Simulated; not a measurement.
The numbers below are computed, except where a source is named.
Pu LXXXIX, 6 electrons, occupied as [He] 2s2 2p2 (the NIST ground configuration).

Code: a radial shooting solver on a logarithmic mesh with Libxc functionals. Model: Dirac Kohn-Sham, relativistic LDA (MacDonald-Vosko exchange, VWN5 correlation), spin-unpolarised, spherical densities, finite nucleus; open shells fill j = l - 1/2 first; Fermi nuclear charge, rms radius 5.8948 fm.

Energy parts (hartree):
total: -15053.8828
kinetic: 20778.2208
electron-nucleus: -36279.0903
Hartree: 517.6989
exchange-correlation: -70.7122

Orbitals (lengths in bohr, moments of r in powers of bohr):
orbital  occ.  eigenvalue (hartree)       <r^4>      <r>  <1/r>      <r^2>
1s1/2       2             -4863.878   1.762e-07  0.01327  126.7  0.0002479
2s1/2       2             -1211.339  0.00002094  0.05342  33.24   0.003443
2p1/2       2             -1196.165  0.00001152  0.04288  33.11   0.002327
2p3/2       0             -1030.294  0.00002166  0.05263  24.10   0.003357

The highest occupied level is 2p1/2 at -32549 eV. The electron density at the nucleus is 6.834e+06 e/bohr^3.

Time and hardware: the run behind this took 0.03 s of wall time on one thread (processor not recorded).
